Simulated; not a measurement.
Values are calculated unless marked as measured or tabulated.
All-electron atom: neutral meitnerium in [Rn] 5f14 6d7 7s2 (a chosen configuration; the ground configuration is not known). Level of theory: Dirac Kohn-Sham, PBE, spin-unpolarised, spherical densities, finite nucleus; open shells fill j = l - 1/2 first; Fermi nuclear charge, rms radius 6.02 fm (estimated from 0.836 A^(1/3) + 0.57 fm) (a radial shooting solver on a logarithmic mesh with Libxc functionals).

X-ray form factor f0, the Fourier transform of the density (f0(0) = 109):

sin(theta)/lambda (1/angstrom),f0 (electrons)
0.05,107.543
0.1,103.737
0.15,98.728
0.2,93.423
0.25,88.264
0.3,83.396
0.4,74.606
0.5,67.025
0.6,60.568
0.8,50.502
1,43.259
1.25,36.700
1.5,31.692
2,23.867

Timing: the run behind this took 0.27 s of wall time on one thread of Arm Neoverse N1. The host was shared with other jobs.
